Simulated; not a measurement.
Values are calculated unless marked as measured or tabulated.
Species: Ac3+. Configuration: [Rn] (the NIST ground configuration).

Code: a radial shooting solver on a logarithmic mesh with Libxc functionals. Model: scalar-relativistic Kohn-Sham, BLYP, spin-polarised, spherical densities, point nucleus.

Energy parts (Ry):
part                        energy
total                  -51407.6395
kinetic                 59737.6877
electron-nucleus      -129383.9615
Hartree                 19129.4092
exchange-correlation     -890.7749

Orbitals (lengths in bohr, moments of r in powers of bohr; <r^-3> diverges for s and p1/2):
orbital,occ.,eigenvalue (Ry),<r^-3>,<r^4>,<r>,<1/r>
1s,2,-7875.809,-,2.324e-07,0.01431,116.0
2s,2,-1455.245,-,0.00003237,0.06016,27.31
2p,6,-1221.696,41350,0.00002864,0.05562,23.16
3s,2,-364.0786,-,0.001146,0.1552,10.09
3p,6,-298.7112,9900,0.001339,0.1588,8.909
3d,10,-239.2548,1131,0.001031,0.1442,8.297
4s,2,-91.64849,-,0.02368,0.3376,4.386
4p,6,-70.28033,2554,0.03254,0.3625,3.884
4d,10,-47.84417,263.8,0.04158,0.3774,3.506
4f,14,-23.70410,57.69,0.05185,0.3787,3.154
5s,2,-20.91314,-,0.4559,0.7136,1.945
5p,6,-14.46387,572.8,0.7577,0.8044,1.680
5d,10,-7.47836,46.63,1.680,0.9602,1.372
5f,0,-1.52498,3.545,25.94,1.708,0.7773
6s,2,-4.55596,-,11.24,1.587,0.8252
6p,6,-3.01514,93.70,25.15,1.927,0.6671
6d,0,-1.53662,4.918,111.0,2.760,0.4564
7s,0,-1.51629,-,249.4,3.488,0.3644

The highest occupied level is 6p at -41.023 eV. Summed over all electrons, <r^2> = 52.19 bohr^2, which gives a Langevin (diamagnetic) susceptibility term of -41.3 x 10^-6 cm^3/mol. For comparison, the ionisation energy in NIST's Atomic Spectra Database is 45 eV (semi-empirical). In exact Kohn-Sham theory the highest level is minus the ionisation energy, but local and semilocal functionals leave it too shallow, through self-interaction and a potential that decays too fast; potentials with the right tail come closer. The density falls to 0.001 e/bohr^3 at r = 3.70 bohr.

Beside tabulated values, note that scalar-relativistic runs lack spin-orbit coupling.

The calculation behind this took 0.36 s on one thread (processor not recorded).
